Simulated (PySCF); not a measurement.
bifluoride (F2H), SMILES F.[F-] (of its parts, which are bonded in the computed structure), charge -1, multiplicity 1.

The structure is a stationary point at PBE-D3(BJ)/def2-TZVPD.

Two levels are set side by side: PBE/def2-TZVPD (PySCF) and B3LYP/def2-TZVPD (PySCF). Same geometry, gas phase. Differences are taken from unrounded values.

| quantity | B3LYP |
|---|---|
| orbital gap (eV) | 8.40 |
| highest occupied level (eV) | -2.74 |
| lowest empty level (eV) | 5.66 |
| mean polarisability (bohr³) | 16.6 |

Question: What does PBE give, and how far is it from B3LYP? (The exact figures need the calculation; the answer reports its results.)

Answer: 
```json
[
 {"quantity": "orbital gap (eV)", "PBE": "6.46", "PBE minus B3LYP": "-1.94"},
 {"quantity": "highest occupied level (eV)", "PBE": "-1.03", "PBE minus B3LYP": "1.71"},
 {"quantity": "lowest empty level (eV)", "PBE": "5.42", "PBE minus B3LYP": "-0.23"},
 {"quantity": "mean polarisability (bohr³)", "PBE": "18.3", "PBE minus B3LYP": "1.7"}
]
```

Without exact exchange PBE keeps part of each electron's self-repulsion, which lifts occupied levels and narrows the gap. PBE's more diffuse valence density responds more strongly to a field. Differences between two approximate levels are no errors against the true value.

Rough cost on one machine, each run with all the roots and properties that it gave: B3LYP against PBE within a factor of 2.
